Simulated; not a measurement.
Reaction (formal exchange of groups at the In–O bond): `C[O][In]([F])[Cl]` + `CC(C)(C)N` → `C[C](C)(C)[In]([F])[Cl]` + `CON`

Computed with an electronic-structure code on PBE0-D4/def2-TZVP structures; ΔE is electronic, products minus reactants. CBS: MP2 limit from def2 TZ/QZ plus the TZ coupled-cluster correction, frozen cores. This one scheme is used for every species. Functionals use def2-TZVPP. Elements past krypton have def2 core potentials. For In outer-core shells are correlated without core-valence functions, which leaves a few kJ/mol of doubt a bond. Each species was taken in one conformer, which may not be the lowest.

`C[O][In]([F])[Cl]`:

Cartesian coordinates in Å:
```
C -1.095 0.350 0.766
O -0.311 0.779 -0.330
In 1.213 -0.269 -0.962
F 1.666 -1.812 0.123
Cl 2.494 0.198 -2.794
H -1.542 1.238 1.223
H -1.906 -0.310 0.438
H -0.519 -0.175 1.536
```

`CC(C)(C)N`:

```xyz
16

C    -0.230    1.493    0.028
C    -0.129   -0.026   -0.018
C    -0.008   -0.581    1.395
C     1.093   -0.438   -0.842
N    -1.380   -0.532   -0.584
H    -1.098    1.797    0.615
H    -0.340    1.906   -0.980
H     0.667    1.932    0.472
H     0.043   -1.675    1.379
H    -0.875   -0.292    1.991
H     0.896   -0.212    1.885
H     1.172   -1.528   -0.894
H     2.021   -0.054   -0.409
H     1.015   -0.055   -1.864
H    -1.351   -1.544   -0.641
H    -1.495   -0.192   -1.532
```

`C[C](C)(C)[In]([F])[Cl]`:

Z-matrix (Å, degrees):
```
C
C 1 1.522
H 1 1.093 2 112.5
H 1 1.099 2 109.0 3 -118.6
H 1 1.093 2 112.4 3 122.5
C 2 1.520 1 110.9 3 56.1
C 2 1.522 1 110.3 3 179.3
In 2 2.178 1 107.7 3 -63.5
H 6 1.099 2 109.1 1 61.5
H 6 1.093 2 112.4 1 -57.5
H 6 1.092 2 112.4 1 -179.4
H 7 1.093 2 112.5 1 -179.4
H 7 1.099 2 109.0 1 -60.9
H 7 1.093 2 112.4 1 58.0
F 8 1.956 2 120.6 1 -57.3
Cl 8 2.327 2 130.3 1 122.8
```

`CON`:

```xyz
8

C     0.475   -0.892   -0.169
O     0.466    0.513   -0.226
N    -0.767    0.980    0.293
H    -0.333   -1.324   -0.769
H     0.381   -1.252    0.862
H     1.439   -1.203   -0.577
H    -0.505    1.621    1.037
H    -1.156    1.556   -0.450
```

```csv
level,ΔE (kJ/mol),difference from CCSD(T)/CBS
BHLYP-D4,185.0,0.5
ωB97M-V,181.3,-3.2
PBE-QIDH,187.8,3.3
revPBE,162.1,-22.4
r2SCAN,179.7,-4.8
r2SCAN0,184.7,0.2
HF/def2-SVP,197.2,12.7
MP2/def2-QZVPP,189.2,4.7
SCS-MP2/def2-QZVPP,189.4,4.9
CCSD/CBS(def2),187.5,3.0
CCSD(T)/CBS,184.5,0
```

Largest T1 diagnostic among the species: 0.016.

From PBE to PBE0 (25 % exact exchange), in def2-TZVPP and without D4, ΔE moves by +10.1 kJ/mol. In def2-TZVPP, CCSD(T) changes the Hartree–Fock value by −24.2 kJ/mol (the triples alone add −3.0 kJ/mol) and MP2 changes it by −20.0 kJ/mol.

CCSD(T)/CBS has its own doubt, a few kJ/mol and more with outer-core shells, so smaller differences from it don't rank the levels.

Wall-clock times of runs on species here (8 to 16 atoms): BHLYP-D4/def2-TZVPP single point (4 runs), 1.9 to 6 s each on 2 to 4 threads, plus one NVIDIA H100 GPU for one of the runs; CCSD(T)/def2-SVP single point (4 runs), 1.7 to 10 s each on 2 to 4 threads, plus one NVIDIA H100 GPU for one of the runs; wB97M-V/def2-TZVPP single point (4 runs), 5.5 to 19 s each on 2 to 4 threads, plus one NVIDIA H100 GPU for one of the runs; CCSD(T)/def2-QZVPP single point, 11 s on one NVIDIA H100 GPU, with 2 threads; PBE0-D4/def2-TZVP relaxation (4 runs), 11 to 34 s each on 2 to 4 threads, plus one NVIDIA H100 GPU for one of the runs; PBE0-D4/def2-TZVP vibrational analysis (4 runs), 54 s to 5.1 min each on 2 to 4 threads, plus one NVIDIA H100 GPU for one of the runs. They ran on AMD EPYC 7R13 or Arm Neoverse V1 (where recorded). Some hosts and some GPUs were shared, and the program was a development build.
